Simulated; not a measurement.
Results of a calculation; reference values are marked as such.
Md IV, 98 electrons, occupied as [Rn] 5f12. Code: a radial shooting solver on a logarithmic mesh with Libxc functionals. Model: Dirac Kohn-Sham, PBEsol, spin-unpolarised, spherical densities, finite nucleus; open shells are shared between the two j in proportion to 2j + 1; Fermi nuclear charge, rms radius 5.89 fm (estimated from 0.836 A^(1/3) + 0.57 fm).

Radial electron density D(r) = 4 pi r^2 rho(r):

r (bohr)   D(r) (e/bohr)
0.0004989          16.29
0.0005807          19.84
0.0006815          24.31
0.0007934          29.34
0.000931           35.60
0.001084           42.55
0.001272           51.01
0.001481           60.19
0.001738           71.09
0.002023           82.53
0.002355           94.89
0.002764           108.6
0.003217           121.8
0.003776           135.2
0.004395           146.8
0.005158           156.8
0.006005           163.4
0.007047           166.4
0.008203           165.4
0.00955            161.0
0.01121            154.0
0.01305            147.5
0.01531            143.7
0.01782            145.7
0.02092            155.0
0.02435            169.6
0.02858            186.5
0.03327            197.8
0.03873            199.2
0.04545            188.9
0.05291            173.9
0.06209            163.6
0.07228            167.7
0.08482            184.2
0.09875            197.6
0.1159             192.4
0.1349             167.4
0.157              139.8
0.1843             129.9
0.2146             140.3
0.2518             149.3
0.2931             135.6
0.344              101.0
0.4004             70.21
0.4699             55.41
0.5471             53.48
0.6369             51.45
0.7474             43.76
0.8701             34.09
1.021              25.34
1.189              18.99
1.395              13.41
1.624              8.758
1.906              4.830
2.218              2.315
2.583             0.9191
3.031             0.2774
3.528            0.06964
4.14             0.01203
4.82            0.001638
5.656          0.0001376

D(r) has 4 maxima, at r = 0.00728, 0.0366, 0.104, 0.250 bohr, and minima at 0.0158, 0.0641, 0.181 bohr, inside which lie 2.14, 10.73, 30.37 electrons.

Cost: the run behind this took 0.22 s (wall time) on one thread (processor not recorded).
